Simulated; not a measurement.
Species: neutral neptunium. Configuration: [Rn] 5f4 7s2 7p1 (not the ground configuration). Calculated with a radial shooting solver on a logarithmic mesh with Libxc functionals: scalar-relativistic Kohn-Sham, LDA (Slater exchange, Perdew-Wang correlation), spin-unpolarised, spherical densities, finite nucleus; Fermi nuclear charge, rms radius 5.7436 fm.

Normalised radial functions P(r) = r R(r), r in bohr:

```
   r/bohr * 5d (the largest magnitude, 1.26, reaches the edge; | marks zero)
  0.00145                             *
 0.001715                             *
 0.002013                             *
 0.002381                             *
 0.002817                             *
 0.003305                             *
  0.00391                             *
 0.004625                             *
 0.005428                             *
 0.006421                             *
 0.007595                             *
 0.008913                             *
  0.01054                             *
  0.01247                             *
  0.01464                             |*
  0.01731                             |*
  0.02048                             |*
  0.02404                             | *
  0.02843                             |  *
  0.03363                             |   *
  0.03947                             |    *
  0.04669                             |      *
  0.05523                             |       *
  0.06481                             |         *
  0.07667                             |         *
   0.0907                             |         *
   0.1064                             |        *
   0.1259                             |     *
   0.1489                             |*
   0.1748                        *    |
   0.2068                   *         |
   0.2446               *             |
    0.287              *              |
   0.3395                  *          |
   0.4016                          *  |
   0.4713                             |      *
   0.5575                             |                 *
   0.6595                             |                        *
    0.774                             |                          *
   0.9156                             |                        *
    1.083                             |                   *
    1.271                             |             *
    1.503                             |       *
    1.779                             |   *
    2.087                             | *
    2.469                             |*
    2.921                             *
    3.427                             *
    4.054                             *
    4.796                             *
    5.628                             *
    6.658                             *
    7.876                             *
    9.242                             *
    10.93                             *
    12.93                             *
    15.18                             *
    17.95                             *
```

5d: eigenvalue -107.23 eV, 2 radial nodes at r = 0.154, 0.419 bohr, <r> = 0.862 bohr, 90 % of the charge inside 1.25 bohr.

The run behind this took 0.21 s of wall time on one thread (processor not recorded).
